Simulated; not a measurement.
The numbers below are computed, except where a source is named.
Coulomb parameter of the 5f shell of the curium ion Cm+ in the model configuration [Rn] 5f8 7s1, as a second difference U = [E(n + 0.5) + E(n - 0.5) - 2 E(n)] / (0.5)^2 with all orbitals relaxed. "Bare": the charge of the atom changes with n. "Screened": the 7s shell takes up the change at fixed total charge, which measures U(5f,5f) + U(7s,7s) - 2 U(5f,7s). Code: a radial shooting solver on a logarithmic mesh with Libxc functionals. Model: scalar-relativistic Kohn-Sham, r2SCAN, spin-unpolarised, spherical densities, finite nucleus; meta-GGA in the generalised Kohn-Sham scheme; Fermi nuclear charge, rms radius 5.8153 fm.

case,configuration,E - E(n) (eV)
start,[Rn] 5f8 7s1,0.000
bare +0.5,[Rn] 5f8.5 7s1,-3.300
bare -0.5,[Rn] 5f7.5 7s1,6.220
screened +0.5,[Rn] 5f8.5 7s0.5,0.127
screened -0.5,[Rn] 5f7.5 7s1.5,0.654

U(bare) = 11.683 eV, U(screened by 7s) = 3.125 eV, against the Slater integral F0(5f,5f) = 19.552 eV with frozen orbitals.

Timing: 5 timed runs behind this needed 0.16 to 0.18 s of wall time each (median 0.17 s), on one thread (processor not recorded).
